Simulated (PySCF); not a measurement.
## ¹⁷O chemical shifts

- shieldings: GIAO PBE0/pcSseg-1
- geometry from GFN2-xTB
- program: PySCF 2.14
- a single conformation, no relativistic terms, in vacuum, averaged over atoms made equivalent by symmetry, fast rotation or ring inversion

Shieldings were converted by a linear fit to measured shifts: ¹⁷O (scatter 10.7 ppm rms, 12.2 ppm with the 3 outliers that the fit left out vs liquid water, solution or neat liquid). Occasional misses reach two or three times the rms, and more in compound classes unlike the fitted ones.

Problem. Give the ¹⁷O shifts of `c1nnc2c(n1)C[SiH2]O2`, `COc1cccc(CN)c1`.

Solution. 
| compound | environment | δ (ppm) |
| --- | --- | --- |
| c1nnc2c(n1)C[SiH2]O2 | oxygen bonded to C, Si, in a 5-membered ring | 69.4 |
| COc1cccc(CN)c1 | ether oxygen | 56.7 |

Problem. Match the shifts 380.0, 336.0, 252.5, 57.2 ppm to `C=C1[SiH2]OC=C1C`, `CCCc1cc[n+]([O-])cc1`, `O=[SH](=O)Cl`, `C#C/C(C)=C/C(=O)N(C)C`.

Solution. 380.0: CCCc1cc[n+]([O-])cc1 (oxygen bonded to N); 336.0: C#C/C(C)=C/C(=O)N(C)C (amide-type carbonyl oxygen); 252.5: O=[SH](=O)Cl (S=O oxygen); 57.2: C=C1[SiH2]OC=C1C (oxygen bonded to C, Si, in a 5-membered ring).

Time and hardware: 6 timed runs behind this (PBE0/pcSseg-1 NMR shielding; inputs of 5 to 21 atoms) needed 10 to 92 s of wall time each (median 58 s), on one thread of various AMD EPYC and Arm Neoverse processors (where recorded). Some hosts were shared with other jobs, which can slow a run.
